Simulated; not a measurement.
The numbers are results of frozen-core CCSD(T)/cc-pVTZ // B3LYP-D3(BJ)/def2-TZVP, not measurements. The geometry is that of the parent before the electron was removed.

Input:
```yaml
crystal:
  periodic: [false, false, false]
  atoms:
    - { symbol: B, position_ang: [0.78767, -0.738007, 0.275407] }
    - { symbol: C, position_ang: [0.238014, 0.476889, -0.258366] }
    - { symbol: B, position_ang: [-0.877141, -0.285413, 0.233093] }
    - { symbol: O, position_ang: [0.625272, 1.613062, -0.853471] }
    - { symbol: H, position_ang: [1.69864, -1.446083, 0.523352] }
    - { symbol: H, position_ang: [-2.035075, -0.420956, 0.423507] }
    - { symbol: H, position_ang: [-0.290567, -1.360718, 0.694438] }
    - { symbol: H, position_ang: [-0.146814, 2.161227, -1.03796] }
basis:
  gaussian: { orbitals: cc-pVTZ }
correlation:
  method: ccsd_t
total_charge: 1
magnetization:
  spin_polarized: true
  initial_magnetization: 1
```

Output:

```
WARN dft: RAYON_NUM_THREADS=2 ignored (pool sized by the plan → 2); use --threads N
Functional definition: HF
1018 factors; integrals over basis functions are off by at most 1.5e-3 eV
mean field evaluation 1: about -4461.5713 eV, gradient 3.1e1 eV
mean field evaluation 2: about -4461.5710 eV, gradient 3.1e1 eV
mean field evaluation 4: about -4465.7153 eV, gradient 3.5e0 eV
mean field evaluation 8: about -4465.7883 eV, gradient 1.4e-1 eV
mean field evaluation 16: about -4465.7795 eV, gradient 1.1e0 eV
mean field evaluation 32: about -4464.2350 eV, gradient 2.4e0 eV
mean field evaluation 64: about -4461.0102 eV, gradient 2.4e-3 eV
mean field evaluation 96: about -4459.5205 eV, gradient 1.1e1 eV
mean field -4465.78903711 eV, -164.1147200932 hartree, gradient 5.4e-6 eV, S^2 0.760967; 4 other end points of the search recorded, 0 dependent functions left out
determinant -4465.78903711 eV, -164.1147200932 hartree, with singles and doubles -4482.04572702 eV, -164.7121424283 hartree
determinant -4464.34153437 eV, -164.0615253486 hartree, with singles and doubles -4480.92623481 eV, -164.6710018483 hartree
4 core orbitals not correlated
reference -4465.78903711 eV, -164.1147200932 hartree; 10, 9 occupied and 162, 163 virtual orbitals, 1018 factors
second order -15.20369807 eV of doubles, -0.00000000 eV of singles
cycle   1  -16.03480387 eV  change    -1.4e0 eV  update   2.5e-2
cycle   2  -16.07441804 eV  change   -4.0e-2 eV  update   5.8e-3
cycle   3  -16.07265909 eV  change    1.8e-3 eV  update   2.9e-3
cycle   4  -16.07485133 eV  change   -2.2e-3 eV  update   1.5e-3
cycle   5  -16.07595620 eV  change   -1.1e-3 eV  update   9.5e-4
cycle   6  -16.07657607 eV  change   -6.2e-4 eV  update   4.1e-4
cycle   7  -16.07678034 eV  change   -2.0e-4 eV  update   1.7e-4
cycle   8  -16.07685213 eV  change   -7.2e-5 eV  update   5.5e-5
cycle   9  -16.07682359 eV  change    2.9e-5 eV  update   2.5e-5
cycle  10  -16.07680513 eV  change    1.8e-5 eV  update   9.6e-6
perturbative correction -0.67129195 eV, -0.0246695241 hartree
Total energy: -4482.53713419 eV, -164.7302013088 hartree
```

Cost: about 5 core-minutes (a rough figure).
